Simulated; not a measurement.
Values are calculated unless marked as measured or tabulated.
All-electron atom: Pd4+ in [Kr] 4d6.

Level of theory: scalar-relativistic Kohn-Sham, SCAN, spin-polarised, spherical densities, finite nucleus; open shells are filled with parallel spins first (spin-orbit coupling, left out, can overturn this in heavy ions); meta-GGA in the generalised Kohn-Sham scheme; Fermi nuclear charge, rms radius 4.5318 fm (a radial shooting solver on a logarithmic mesh with Libxc functionals).

Energy parts (eV):
| part | energy |
|---|---|
| total | -137222.621 |
| kinetic | 142344.214 |
| electron-nucleus | -329115.459 |
| Hartree | 53439.466 |
| exchange-correlation | -3890.843 |

Orbitals (lengths in bohr, moments of r in powers of bohr; <r^-3> diverges for s and p1/2):
orbital,occ.,eigenvalue (eV),<r^-3>,<r>,<r^2>,<r^4>
1s up,1,-24273.61,-,0.03186,0.001372,4.892e-06
1s down,1,-24273.60,-,0.03186,0.001372,4.892e-06
2s up,1,-3610.674,-,0.1382,0.02254,0.0008745
2s down,1,-3609.739,-,0.1382,0.02253,0.0008743
2p up,3,-3239.841,3504,0.1206,0.01778,0.0006285
2p down,3,-3239.091,3505,0.1206,0.01777,0.0006282
3s up,1,-705.9410,-,0.3782,0.1637,0.04118
3s down,1,-705.5634,-,0.3783,0.1637,0.04112
3p up,3,-582.9876,621.0,0.3780,0.1660,0.04449
3p down,3,-582.4869,620.3,0.3780,0.1659,0.04437
3d up,5,-388.8274,84.19,0.3574,0.1525,0.04390
3d down,5,-387.9129,84.12,0.3574,0.1523,0.04366
4s up,1,-147.7803,-,0.9365,0.9897,1.448
4s down,1,-143.2752,-,0.9331,0.9835,1.435
4p up,3,-111.9135,102.4,1.015,1.172,2.096
4p down,3,-107.2201,103.9,1.013,1.168,2.097
4d up,5,-59.2650,9.723,1.240,1.791,5.393
4d down,1,-54.5774,9.695,1.253,1.841,5.843

The highest occupied level is 4d down at -54.577 eV. For comparison, the ionisation energy in NIST's Atomic Spectra Database is 61 eV (theoretical). In exact Kohn-Sham theory the highest level is minus the ionisation energy, but local and semilocal functionals leave it too shallow, through self-interaction and a potential that decays too fast; potentials with the right tail come closer. The electron density at the nucleus is 1.359e+05 e/bohr^3 (large components only). Spin moment in Bohr magnetons: 4. Summed over all electrons, <r^2> = 22.79 bohr^2, which gives a Langevin (diamagnetic) susceptibility term of -18.1 x 10^-6 cm^3/mol.

Empty levels of this run are not shown, since the potential may be unsettled where no density lies.

Run time: the run behind this took 0.25 s (wall time) on one thread (processor not recorded).
